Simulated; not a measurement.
## One elementary step

Start structure (CH7AlOS, closed shell), relaxed at PBE0-D4/def2-TZVP:

```json
{"atom": "Al1", "x (Å)": "-0.3658", "y (Å)": "0.9978", "z (Å)": "0.9012"}
{"atom": "O2", "x (Å)": "-0.9787", "y (Å)": "0.0225", "z (Å)": "-0.3643"}
{"atom": "C3", "x (Å)": "-0.9765", "y (Å)": "-1.3610", "z (Å)": "-0.5194"}
{"atom": "H4", "x (Å)": "-0.7549", "y (Å)": "2.5332", "z (Å)": "0.8191"}
{"atom": "H5", "x (Å)": "0.0290", "y (Å)": "0.2647", "z (Å)": "2.2612"}
{"atom": "H6", "x (Å)": "2.2861", "y (Å)": "0.0022", "z (Å)": "-0.1780"}
{"atom": "S7", "x (Å)": "2.0479", "y (Å)": "1.3076", "z (Å)": "0.0359"}
{"atom": "H8", "x (Å)": "-0.2744", "y (Å)": "-1.6694", "z (Å)": "-1.3069"}
{"atom": "H9", "x (Å)": "-1.9711", "y (Å)": "-1.7132", "z (Å)": "-0.8163"}
{"atom": "H10", "x (Å)": "-0.6978", "y (Å)": "-1.8938", "z (Å)": "0.4015"}
{"atom": "H11", "x (Å)": "1.6562", "y (Å)": "1.5097", "z (Å)": "-1.2342"}
```

The step: CH₅AlO ([CH3][O][AlH2]) + H₂S → AlH₃S ([AlH2][SH]) + CH₄O ([CH3][OH]) (still joined by a long Al–O bond); bonds formed: O2–H6; dative contacts that become bonds: Al1–S7; bonds broken: H6–S7; bonds weakened to dative contacts: Al1–O2. Computed with an electronic-structure code (basis: def2-TZVPP and def2-QZVPP); correlated methods freeze the cores. Extrapolation: Hartree–Fock as exp(−7.88 √X), correlation as X^−2.97. Energies below are by CCSD(T) at an estimated basis limit (MP2 extrapolated from triple and quadruple zeta, plus CCSD(T) − MP2 in triple zeta).

**Question.** What are the electronic barrier and the energy of the step, from the start structure to the end structure? (An estimate is asked for; the value comes from the calculation.)

**Answer.** Computed: Barrier 7.10 kcal/mol; step energy -9.81 kcal/mol (downhill); reverse barrier, their difference, 16.92 kcal/mol. Barrier and step energy count from the start structure, the reverse barrier from the end structure.

The saddle point: One imaginary mode of 641i cm⁻¹.
```json
{"pair": "Al1–S7", "start (Å)": "2.58", "saddle (Å)": "2.45", "end (Å)": "2.25"}
{"pair": "O2–H6", "start (Å)": "3.27", "saddle (Å)": "1.43", "end (Å)": "0.97"}
{"pair": "Al1–O2", "start (Å)": "1.71", "saddle (Å)": "1.80", "end (Å)": "1.98"}
{"pair": "H6–S7", "start (Å)": "1.34", "saddle (Å)": "1.50", "end (Å)": "2.62"}
```

Zero-point energy (harmonic, PBE0-D4): ZPE is 46.09 kcal/mol at the start and 44.94 kcal/mol at the saddle, so the barrier goes from 7.10 to 5.95 kcal/mol.

The T1 diagnostic stays at or below 0.012.

Labels in which every atom is bracketed show which atoms are joined, not bond orders.

For scale, one of the runs: CCSD(T)/def2-TZVPP, 244 basis functions (an equivalent command: `dft run in.yaml --threads 4`). Hardware: 4 CPU threads, shared host. Wall time 26 s; peak host memory 5 GiB.
